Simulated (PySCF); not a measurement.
**Telling isomers of C₉H₈F₂O apart by NMR**

Theory: shieldings: GIAO PBE0/pcSseg-1, GFN2-xTB structure, in PySCF 2.14.0 with density-fitted response routines (no relativistic terms, gas phase, one conformer, averaged over atoms made equivalent by symmetry, fast rotation or ring inversion).

Scale: TMS for 1H (σ = 31.72 ppm) and 13C (σ = 186.93 ppm) (reference shieldings calculated alike). Splittings of carbon signals by F and P are missing where no couplings were computed. Where no couplings were computed, multiplicities follow the n + 1 count of equivalent neighbours, and m marks all less simple cases (inequivalent or close neighbours, rings, F or P nearby). Shifts are as computed. Against solution values, carbons near 30 ppm lie about +3 ppm off and those near 130 ppm about +5 ppm. Of 1211 compounds with measured shifts, 218 miss one by over three times the rms of a fit or turn the order of signals round; such compounds aren't used in these exercises.

(1) Tabulate the signals of `FC(F)c1cccc2c1COC2`, `C=Cc1ccccc1OC(F)F`, `FC(F)[C@H]1OCc2ccccc21` and their relative energies.

(2) What is the quickest way to tell FC(F)c1cccc2c1COC2 from FC(F)[C@H]1OCc2ccccc21?

(3) What is the quickest way to tell C=Cc1ccccc1OC(F)F from FC(F)[C@H]1OCc2ccccc21?

(4) What is the quickest way to tell FC(F)c1cccc2c1COC2 from C=Cc1ccccc1OC(F)F?

Results:

(1) 
```json
{"SMILES": "FC(F)c1cccc2c1COC2", "carbon types": "3×C 4×CH 2×CH2", "δC": "149.0, 147.3, 134.6, 132.3, 131.1, 128.8, 123.4, 78.5, 78.0", "δH": "7.66 (m, 1H), 7.62 (m, 1H), 7.43 (m, 1H), 6.84 (m, 1H), 5.89 (s, 2H), 5.57 (s, 2H)", "E rel. (kcal/mol)": "2.5"}
{"SMILES": "C=Cc1ccccc1OC(F)F", "carbon types": "2×C 6×CH 1×CH2", "δC": "158.1, 138.4, 136.7, 135.2, 132.8, 131.5, 131.4, 125.9, 123.6", "δH": "8.02 (d, 1H), 7.68 (m, 1H), 7.65 (m, 1H), 7.62 (m, 1H), 7.45 (m, 1H), 6.24 (m, 1H), 6.22 (m, 1H), 5.82 (m, 1H)", "E rel. (kcal/mol)": "10.7"}
{"SMILES": "FC(F)[C@H]1OCc2ccccc21", "carbon types": "2×C 6×CH 1×CH2", "δC": "147.4, 141.8, 134.1, 132.9, 128.9, 125.8, 123.0, 89.5, 79.2", "δH": "7.83 (d, 1H), 7.69 (m, 1H), 7.63 (m, 1H), 7.56 (m, 1H), 6.21 (m, 1H), 5.53 (m, 1H), 5.49 (m, 1H), 5.43 (m, 1H)", "E rel. (kcal/mol)": "0.0"}
```

Energies are electronic energies at PBE0/pcSseg-1 on these geometries, without zero-point or thermal terms, each for the one conformer computed, which needn't be the lowest.

(2) Both give the same number of carbon signals, but DEPT or the intensities differ. The first has a substituted aromatic carbon (C) at 134.6 ppm, the second an sp3 CH bonded to O, on an aromatic ring at 89.5 ppm. Their most deshielded carbons lie at 149.0 and 147.4 ppm.

(3) Both give the same number of carbon signals, with the same numbers of each carbon type, so the positions decide. The first has a terminal =CH2 carbon at 123.6 ppm, the second an sp3 CH2 bonded to O, on an aromatic ring at 79.2 ppm. Their most deshielded carbons lie at 158.1 and 147.4 ppm.

(4) Both give the same number of carbon signals, but DEPT or the intensities differ. The first has an sp3 CH2 bonded to O, on an aromatic ring at 78.0 ppm, the second a terminal =CH2 carbon at 123.6 ppm. Their most deshielded carbons lie at 149.0 and 158.1 ppm.

Time and hardware: 3 timed runs behind this (PBE0/pcSseg-1 NMR shielding; inputs of 20 atoms) took 47 to 52 s of wall time each, on one thread of Arm Neoverse V1 or Intel Xeon 6975P-C (where recorded). Some hosts were shared, so the times are rough.
